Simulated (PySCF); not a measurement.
These are PBE0-D3(BJ)/def2-TZVP in PySCF values and carry that method's errors. All species are isolated molecules in the gas phase. Delta-SCF ions had no search for a lower state. 

Reference species (SMILES): `[SiH3][Si@@H]1C[SiH2]1` (neutral, multiplicity 1).

```yaml
HOMO: -6.67 eV
vertical ionisation energy (Delta-SCF): 8.47 eV
```

Changed species: `C=[Si]([SiH3])[SiH3]`.

Q: Give the shifts of the HOMO and vertical ionisation energy (Delta-SCF).

A: the HOMO rises by 0.03 eV, to -6.64 eV; the vertical ionisation energy (Delta-SCF) falls by 0.16 eV, to 8.31 eV.
